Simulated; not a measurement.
A set of 12 reactions (substitution), with CCSD(T)/CBS values in kJ/mol:

```json
{"reaction": "`CC(F)(F)F` + `C=N` → `C=NC(C)(F)F` + H–F", "ΔE": "-7.7"}
{"reaction": "`C=C(I)NC` + `CN[SiH2]O` → `CN[SiH2]OC` + `C=C(N)I`", "ΔE": "35.0"}
{"reaction": "`CC1BO1` + `O[SiH2][O][GeH3]` → `CO[SiH2][O][GeH3]` + `B1CO1`", "ΔE": "72.7"}
{"reaction": "`[OH][InH][CH2][SiH3]` + `N[SiH2]F` → `F[SiH2]NC[SiH3]` + `[OH][InH2]`", "ΔE": "100.6"}
{"reaction": "`CC(C)N` + `NC[SiH2]O` → `CO[SiH2]CN` + `CCN`", "ΔE": "73.2"}
{"reaction": "`C[NH][AlH][NH2]` + `CC(C)B(O)O` → `COB(O)C(C)C` + `[NH2][AlH][NH2]`", "ΔE": "13.0"}
{"reaction": "`C#C[SiH](F)OC` + `N=CO` → `C#C/N=C/O` + `CO[SiH2]F`", "ΔE": "97.3"}
{"reaction": "`N[SiH2][CH2][GeH3]` + H–F → `F[CH2][GeH3]` + `N[SiH3]`", "ΔE": "128.3"}
{"reaction": "`C=NC(=C)F` + `[SiH3]S` → `C=C(F)S[SiH3]` + `C=N`", "ΔE": "29.3"}
{"reaction": "`CC(O)(F)BCl` + `C[O][GeH]([NH2])[Cl]` → `C[NH][GeH]([Cl])[O]C` + `OC(F)BCl`", "ΔE": "60.5"}
{"reaction": "`CC(F)(F)F` + `N=C[SeH]` → `C/N=C/[SeH]` + `FC(F)F`", "ΔE": "48.2"}
{"reaction": "`COCSC` + `O[Si]1(F)CO1` → `CO[Si]1(F)CO1` + `COCS`", "ΔE": "58.5"}
```

Isolated molecules relaxed with PBE0-D4/def2-TZVP; ΔE leaves out vibrations. CCSD(T)/CBS adds triple-zeta CCSD(T) − MP2 to the extrapolated MP2 energy (def2 sets, frozen cores). This one scheme is used for every species. Double bonds are as drawn, so ΔE can hold a change between cis and trans. DFT in def2-TZVPP. B3LYP here is the variant with VWN-RPA as its local correlation; programs differ in this. def2 core potentials past Kr. For Ge, I, In, Se outer-core shells are correlated without core-valence functions, which leaves a few kJ/mol of doubt a bond. Scalar relativity is left out up to krypton. Each species was taken in one conformer, which may not be the lowest.

Task: Give the mean, mean absolute and largest difference (level minus CCSD(T)/CBS, kJ/mol) for: PBE-D4, r2SCAN-D4, B3LYP-D4, ωB97X-V, ωB97M-V, B2PLYP, PBE, r2SCAN, PBE0, B3LYP, SCS-MP2/def2-TZVPP, HF/def2-QZVPP, MP2/CBS(def2), CCSD/CBS(def2). (Estimate.)

Result: The calculation gave: 
```json
{"level": "PBE-D4", "mean": "-5.9", "mean absolute": "8.1", "largest": "-28.4"}
{"level": "r2SCAN-D4", "mean": "-2.3", "mean absolute": "6.5", "largest": "-18.8"}
{"level": "B3LYP-D4", "mean": "-7.7", "mean absolute": "9.9", "largest": "-20.2"}
{"level": "ωB97X-V", "mean": "-5.2", "mean absolute": "7.5", "largest": "-20.0"}
{"level": "ωB97M-V", "mean": "-2.7", "mean absolute": "5.2", "largest": "-13.1"}
{"level": "B2PLYP", "mean": "-4.2", "mean absolute": "6.9", "largest": "-19.7"}
{"level": "PBE", "mean": "-5.8", "mean absolute": "9.6", "largest": "-30.5"}
{"level": "r2SCAN", "mean": "-2.1", "mean absolute": "7.0", "largest": "-19.5"}
{"level": "PBE0", "mean": "-3.6", "mean absolute": "7.6", "largest": "-24.1"}
{"level": "B3LYP", "mean": "-7.5", "mean absolute": "11.9", "largest": "-34.2"}
{"level": "SCS-MP2/def2-TZVPP", "mean": "-2.0", "mean absolute": "2.8", "largest": "-6.7"}
{"level": "HF/def2-QZVPP", "mean": "-7.4", "mean absolute": "14.1", "largest": "-36.3"}
{"level": "MP2/CBS(def2)", "mean": "3.3", "mean absolute": "5.8", "largest": "14.1"}
{"level": "CCSD/CBS(def2)", "mean": "-0.4", "mean absolute": "1.5", "largest": "-3.2"}
```

The largest T1 diagnostic in the set is 0.017, for `[OH][InH2]` (customary mark 0.02).

CCSD(T)/CBS is a level of theory with its own doubt, and the functionals carry their triple-zeta basis error, so these figures describe this set and don't rank the functionals.

Wall times of runs on species here (2 to 18 atoms): PBE-D4/def2-TZVPP single point (45 runs), 0.2 to 4.6 s each on 2 to 4 threads, plus one NVIDIA H100 GPU for 5 of the runs; B3LYP-D4/def2-TZVPP single point (45 runs), 0.25 to 9.5 s each on 2 to 4 threads, plus one NVIDIA H100 GPU for 5 of the runs; B97M-V/def2-TZVPP single point (30 runs), 0.45 to 12 s each on 2 to 4 threads, plus one NVIDIA H100 GPU for one of the runs; MP2/def2-QZVPP single point (37 runs), 3.5 to 52 s each on 2 to 4 threads, plus one NVIDIA H100 GPU for 6 of the runs; CCSD(T)/def2-QZVPP single point (8 runs), 0.75 s to 9.2 min each on 2 to 4 threads, plus one NVIDIA H100 GPU for 2 of the runs; PBE0-D4/def2-TZVP vibrational analysis (29 runs), 1.2 s to 3.2 min each on 2 to 4 threads. They ran on various AMD EPYC, Arm Neoverse and Intel Xeon processors (where recorded). Some hosts and some GPUs were shared, and the program was a development build.
